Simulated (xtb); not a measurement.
xtb input (GFN2-xTB):

```bash
xtb mol.xyz --gfn 2 --ohess tight --chrg 1 --uhf 1
```
mol.xyz:
```
3

B     -0.64587344    -0.76257246    -0.56450275
O      0.05213571     0.06862477     0.01165186
H      0.54173095     0.67270279     0.53769974
```

Output:

```
           -------------------------------------------------
          |                Calculation Setup                |
           -------------------------------------------------

           -------------------------------------------------
          |                 G F N 2 - x T B                 |
           -------------------------------------------------

        Reference                      10.1021/acs.jctc.8b01176
      * Hamiltonian:
        H0-scaling (s, p, d)           1.850000    2.230000    2.230000
        zeta-weighting                 0.500000
      * Dispersion:
        s8                             2.700000
        a1                             0.520000
        a2                             5.000000
        s9                             5.000000
      * Repulsion:
        kExp                           1.500000    1.000000
        rExp                           1.000000
      * Coulomb:
        alpha                          2.000000
        third order                    shell-resolved
        anisotropic                    true
        a3                             3.000000
        a5                             4.000000
        cn-shift                       1.200000
        cn-exp                         4.000000
        max-rad                        5.000000

          ...................................................
          :                      SETUP                      :
          :.................................................:
          :  # basis functions                   9          :
          :  # atomic orbitals                   9          :
          :  # shells                            5          :
          :  # electrons                         9          :
          :  max. iterations                   250          :
          :  Hamiltonian                  GFN2-xTB          :
          :  restarted?                      false          :
          :  GBSA solvation                  false          :
          :  PC potential                    false          :
          :  electronic temp.          300.0000000     K    :
          :  accuracy                    1.0000000          :
          :  -> integral cutoff          0.2500000E+02      :
          :  -> integral neglect         0.1000000E-07      :
          :  -> SCF convergence          0.1000000E-05 Eh   :
          :  -> wf. convergence          0.1000000E-03 e    :
          :  Broyden damping             0.4000000          :
          :  net charge                          1          :
          :  unpaired electrons                  1          :
          ...................................................

 iter      E             dE          RMSdq      gap      omega  full diag
   1     -5.2012309 -0.520123E+01  0.112E+01    3.52       0.0  T
   2     -5.2547012 -0.534703E-01  0.620E+00    3.50       1.0  T
   3     -5.3039374 -0.492362E-01  0.369E+00    4.09       1.0  T
   4     -5.3035885  0.348903E-03  0.111E+00    4.66       1.0  T
   5     -5.3054789 -0.189039E-02  0.743E-01    4.45       1.0  T
   6     -5.3070504 -0.157151E-02  0.914E-02    4.51       1.0  T
[...]
molecular quadrupole (traceless):
                xx          xy          yy          xz          yz          zz
 q only:       -0.205       2.451       0.715       1.875       2.260      -0.510
  q+dip:       -0.265       3.123       0.913       2.389       2.883      -0.648
   full:       -0.198       2.350       0.687       1.799       2.169      -0.488

           -------------------------------------------------
          |                Geometry Summary                 |
Molecule has the following symmetry elements: (Cinf) (sigma)
It seems to be the Cinfv point group
           -------------------------------------------------

      molecular mass/u    :       27.8183737
   center of mass at/Å    :       -0.2135062      -0.2440367      -0.1863981
  moments of inertia/u·Å² :        0.3772193E-07   0.1117891E+02   0.1117891E+02
rotational constants/cm⁻¹ :        0.4468921E+09   0.1507985E+01   0.1507985E+01

 * 2 selected distances

     #   Z          #   Z                                           value/Å
     1   5 B        2   8 O                                       1.1881983 (max)
     2   8 O        3   1 H                                       0.9807925 (min)

 * 2 distinct bonds (by element types)

   Z      Z             #   av. dist./Å        max./Å        min./Å
   1 H    8 O           1     0.9807925     0.9807925     0.9807925
   5 B    8 O           1     1.1881983     1.1881983     1.1881983

           -------------------------------------------------
          |               Frequency Printout                |
           -------------------------------------------------
 vibrational frequencies (cm⁻¹)
eigval :        0.00     0.00     0.00     0.00     0.00   736.33
eigval :      736.40  2011.55  3220.16
 reduced masses (amu)
   1: 10.25   2: 10.07   3: 13.44   4: 13.60   5: 13.78   6:  3.97   7:  3.97   8: 12.09
   9:  2.29
 IR intensities (km·mol⁻¹)
   1:  4.58   2:  2.03   3: 35.05   4: 37.19   5: 39.75   6:281.67   7:281.68   8: 43.80
   9:467.24
 Raman intensities (Ä⁴*amu⁻¹)
   1:  0.00   2:  0.00   3:  0.00   4:  0.00   5:  0.00   6:  0.00   7:  0.00   8:  0.00
   9:  0.00
 output can be read by thermo (or use thermo option).
 writing <g98.out> molden fake output.
 recommended (thermochemical) frequency scaling factor: 1.0
           -------------------------------------------------
          |             Thermodynamic Functions             |
           -------------------------------------------------

cin symmetry found (for desy threshold:  0.10E+00) used in thermo

          ...................................................
          :                      SETUP                      :
          :.................................................:
          :  # frequencies                           4      :
          :  # imaginary freq.                       0      :
          :  linear?                              true      :
          :  only rotor calc.                    false      :
          :  symmetry                              cin      :
          :  rotational number                       1      :
          :  scaling factor                  1.0000000      :
          :  rotor cutoff                   50.0000000 cm⁻¹ :
          :  imag. cutoff                  -20.0000000 cm⁻¹ :
          :.................................................:

    mode    ω/cm⁻¹     T·S(HO)/kcal·mol⁻¹    T·S(FR)/kcal·mol⁻¹   T·S(vib)
   ------------------------------------------------------------------------
   ------------------------------------------------------------------------

   temp. (K)  partition function   enthalpy   heat capacity  entropy
                                   cal/mol     cal/K/mol   cal/K/mol   J/K/mol
 298.15  VIB   1.06                  124.441      1.534      0.533
         ROT   137.                  592.502      1.987     11.771
         INT   146.                  716.942      3.521     12.304
         TR   0.142E+27             1481.254      4.968     35.888
         TOT                        2198.1963     8.4894    48.1914   201.6329

       T/K    H(0)-H(T)+PV         H(T)/Eh          T*S/Eh         G(T)/Eh
   ------------------------------------------------------------------------
    298.15    0.350305E-02    0.187769E-01    0.228973E-01   -0.412042E-02
   ------------------------------------------------------------------------

         :::::::::::::::::::::::::::::::::::::::::::::::::::::
         ::                  THERMODYNAMIC                  ::
         :::::::::::::::::::::::::::::::::::::::::::::::::::::
         :: total free energy          -5.254991852312 Eh   ::
Note: The following floating-point exceptions are signalling: IEEE_DENORMAL
normal termination of xtb
         ::.................................................::
         :: total energy               -5.250871436263 Eh   ::
         :: zero point energy           0.015273838968 Eh   ::
         :: G(RRHO) w/o ZPVE           -0.019394255018 Eh   ::
         :: G(RRHO) contrib.           -0.004120416050 Eh   ::
         :::::::::::::::::::::::::::::::::::::::::::::::::::::

optimized geometry written to: xtbopt.xyz

           -------------------------------------------------
          | TOTAL ENERGY               -5.250871436263 Eh   |
          | TOTAL ENTHALPY             -5.232094548491 Eh   |
          | TOTAL FREE ENERGY          -5.254991852312 Eh   |
          | GRADIENT NORM               0.000015239838 Eh/α |
          | HOMO-LUMO GAP               4.888522850678 eV   |
           -------------------------------------------------

------------------------------------------------------------------------
------------------------------------------------------------------------
 total:
 SCF:
 ANC optimizer:
 analytical hessian:
```
